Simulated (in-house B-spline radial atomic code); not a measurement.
Configurations of Bk7+, with energies counted from [Rn] 5f4. Computed with a radial B-spline atomic code at the basis-set limit: Dirac-Hartree-Fock, average of configuration, Fermi nucleus of rms radius 5.81532 fm. Energies include first-order Breit, QED and recoil terms.

Occupations are held fixed; configurations that lie above the ionisation limit could autoionise.

```json
{"configuration": "[Rn] 5f3 6d1", "E - E(ref) (eV)": "28.191", "highest orbital": "6d5/2", "its <r> (bohr)": "1.833"}
{"configuration": "[Xe] 4f14 5d10 5f4 6s2 6p5 6d1", "E - E(ref) (eV)": "38.922", "highest orbital": "6d5/2", "its <r> (bohr)": "1.858"}
{"configuration": "[Xe] 4f14 5d10 5f4 6s2 6p5 7s1", "E - E(ref) (eV)": "48.804", "highest orbital": "7s1/2", "its <r> (bohr)": "2.427"}
{"configuration": "[Rn] 5f3 9p1", "E - E(ref) (eV)": "84.209", "highest orbital": "9p3/2", "its <r> (bohr)": "6.645"}
{"configuration": "[Xe] 4f14 5d9 5f5 6s2 6p6", "E - E(ref) (eV)": "130.09", "highest orbital": "5f7/2", "its <r> (bohr)": "1.007"}
{"configuration": "[Xe] 4f14 5d9 5f4 6s2 6p6 7s1", "E - E(ref) (eV)": "169.76", "highest orbital": "7s1/2", "its <r> (bohr)": "2.403"}
{"configuration": "[Xe] 4f14 5d9 5f4 6s2 6p6 7p1", "E - E(ref) (eV)": "181.56", "highest orbital": "7p3/2", "its <r> (bohr)": "2.863"}
```

Problem. Order these further configurations by energy, lowest first.
A. [Xe] 4f14 5d10 5f4 6s2 6p5 7g1
B. [Rn] 5f3 10p1
C. [Rn] 5f3 10g1
D. [Xe] 4f14 5d9 5f4 6s2 6p6 10g1
E. [Xe] 4f14 5d9 5f4 6s2 6p6 9p1

Solution. B (90.916 eV), A (99.458 eV), C (99.764 eV), E (215.27 eV), D (230.84 eV).

Problem. How far above the reference does [Xe] 4f14 5d10 5f4 6s2 6p5 10s1 lie?

Solution. 98.503 eV; its least bound orbital is 10s1/2 with <r> = 8.235 bohr.

Problem. How far above the reference does [Rn] 5f3 9g1 lie?

Solution. 97.543 eV; its least bound orbital is 9g7/2 with <r> = 12.81 bohr.

Problem. How far above the reference does [Xe] 4f14 5d10 5f4 6s2 6p5 8s1 lie?

Solution. 76.955 eV; its least bound orbital is 8s1/2 with <r> = 4.007 bohr.

Time and hardware: 16 timed runs behind this took 1.5 to 2.6 s of wall time each (median 1.9 s), on one thread (processor not recorded).
